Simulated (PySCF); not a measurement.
Species: C3H9FGaN.
SMILES: `CC[N](C)[GaH][F]`

Torsions of this conformer, `[CH3:1][CH2:2][N:3]([CH3:4])[GaH:5][F:6]`: C1–C2–N3–C4 179°, C2–N3–Ga5–F6 178°.

The closed-shell ground state was solved at several levels (PySCF, density fitting, gas phase). Geometry: GFN2-xTB, one conformer, isolated molecule. The calculation is non-relativistic and has no spin–orbit coupling, an omission that weighs most on gallium.

| level | basis functions | HOMO (eV) | LUMO (eV) | gap (eV) | dipole (D) |
| --- | --- | --- | --- | --- | --- |
| wB97X-D/def2-SVPD | 213 | -8.45 | 1.06 | 9.51 | 3.01 |
| PBE0/pcSseg-1 | 171 | -6.53 | -0.48 | 6.05 | 2.94 |

Problem. What might B3LYP/pcJ-1 (pcSseg-1 on Ga) (266 basis functions) give for the same quantities?

Solution. HOMO -6.33 eV, LUMO -0.76 eV, gap 5.57 eV, dipole 2.93 D.

Problem. Over all these levels, which gives the widest orbital gap and which the narrowest?

Solution. wB97X-D/def2-SVPD (range-separated hybrid) has the widest, 9.51 eV, and B3LYP/pcJ-1 (pcSseg-1 on Ga) (global hybrid, 20 % exact exchange) the narrowest, 5.57 eV. Functional and basis both differ between the two, so the spread mixes both effects.

Problem. How far do the dipole and the HOMO energy spread over the levels?

Solution. The dipole runs from 2.93 to 3.01 D (mean 2.96 D) and the HOMO from -8.45 to -6.33 eV.

Time and hardware: 3 timed runs behind this (inputs of 15 atoms) took 45 s to 2.5 min of wall time each, on one thread of Arm Neoverse N1. For example: PBE0/pcSseg-1 NMR shielding, 45 s; TDDFT wB97X-D/def2-SVPD, 86 s. Each time covers all that its run computed. The hosts were shared with other jobs.
